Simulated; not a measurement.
The same ligand exchange along the group F, Cl, Br.

Computed with an electronic-structure code on PBE0-D4/def2-TZVP structures; ΔE is electronic, products minus reactants. CBS: MP2 limit from def2 TZ/QZ plus the TZ coupled-cluster correction, frozen cores. DFT in def2-TZVPP. For Br, Ga outer-core shells are correlated without core-valence functions, which leaves a few kJ/mol of doubt a bond. Scalar relativity is left out up to krypton. One conformer a species, not always the lowest. Close contacts that the SMILES don't draw, and that count in the energies: O···B 1.68 Å in `BCO`.

```csv
reaction,PBE-D4 (kJ/mol),HF/CBS(def2) (kJ/mol),CCSD(T)/CBS(def2) (kJ/mol)
`[OH][Ga]([F])[O][SiH3]` + `BCO` → `BCO[SiH3]` + `[OH][Ga]([OH])[F]`,17,-10,13
`[OH][Ga]([Cl])[O][SiH3]` + `BCO` → `BCO[SiH3]` + `[OH][Ga]([OH])[Cl]`,17,-12,14
`[OH][Ga]([Br])[O][SiH3]` + `BCO` → `BCO[SiH3]` + `[OH][Ga]([OH])[Br]`,17,-12,14
```

Largest T1 diagnostic: 0.014, for `[OH][Ga]([OH])[F]`.

Wall-clock times of runs on species here: PBE0-D4/def2-TZVP vibrational analysis (7 runs), 27 s to 2.1 min each. They ran on 2 to 4 threads of various AMD EPYC, Arm Neoverse and Intel Xeon processors (where recorded), plus one NVIDIA H100 GPU for one of the runs. Some shared hosts and GPUs; development build.
